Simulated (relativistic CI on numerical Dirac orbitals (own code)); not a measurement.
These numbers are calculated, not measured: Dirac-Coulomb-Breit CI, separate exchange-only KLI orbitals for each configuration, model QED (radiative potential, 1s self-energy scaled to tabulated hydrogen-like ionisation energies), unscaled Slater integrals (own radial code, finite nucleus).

The strongest absorption lines from the ground level of an ion, among the configurations computed and to levels below about 3130 eV (vacuum wavelength in Å, gf): 3.9767 (0.51), 4.0194 (0.7), 4.0498 (1.3), 4.3262 (0.69), 4.4727 (0.67), 4.4903 (0.41), 19.712 (1.6), 20.778 (0.52).

Which ion is it?
A. Fr LXIV
B. Fr LX
C. Pb LVII
D. Fr LXII

D. Fr LXII has 26 electrons and the ground level 3s2 3p6 3d8 3F_4; the strongest line goes to 3s2 3p5 3d9 3D°_3. The pattern of lines fixes the number of electrons, and along that sequence the line energies rise steadily with the charge (about as its square where n changes within one kind of shell, about linearly where n is kept but much faster in heavy ions where fine structure, which grows about as Z⁴, sets the gap, and irregularly where shells cross), which fixes Z. Configurations outside the model, such as inner-shell arrays, can give stronger lines. At this charge energies of transitions that change n are usually good to better than 1 %, and those within a shell (Δn = 0) to a few per cent.

LS names give the leading component of a level, which can be under half, so a name can repeat, a term be missing and a line seem to break the LS rules.

Timing: the calculation behind this needed 1.7 s on one thread (processor not recorded).
